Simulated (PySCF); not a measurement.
**Correlation energy of Th⁷⁶⁺ (thorium, charge +76)**

[Ne] 3s2 3p2, high-spin 3P determinant. Computed with PySCF 2.14 in an uncontracted even-tempered set (16 s from 26 bohr⁻², ratio 2.5; 10 p from 34 bohr⁻², ratio 2.5; 4 d from 130 bohr⁻², ratio 2.7; 4 f from 190 bohr⁻², ratio 2.7), with no relativity, point nucleus. Frozen: 1s2; 12 electrons correlated; the 17 highest virtual orbitals of each spin left out.

| level | correlation energy (mhartree) |
| --- | --- |
| CCSD | -572.96 |
| (T) | -1.12 |
| CCSD(T) | -574.08 |

Diagnostics: T1 = 0.00054, D1 = 0.0023, largest double amplitude 0.081.

A non-relativistic calculation at this Z misses sizeable relativistic shifts. Spin-orbit coupling is strong in this species (close to jj coupling), so the high-spin LS determinant is a model state, not a physical level.

Cost of the coupled-cluster step: of the order of 50 core-seconds, for 12 correlated electrons.

At this charge a non-relativistic calculation is a model, useful for the Z dependence of the correlation energy.

Spin-orbit coupling is strong in this species, so the high-spin LS determinant is a model state.
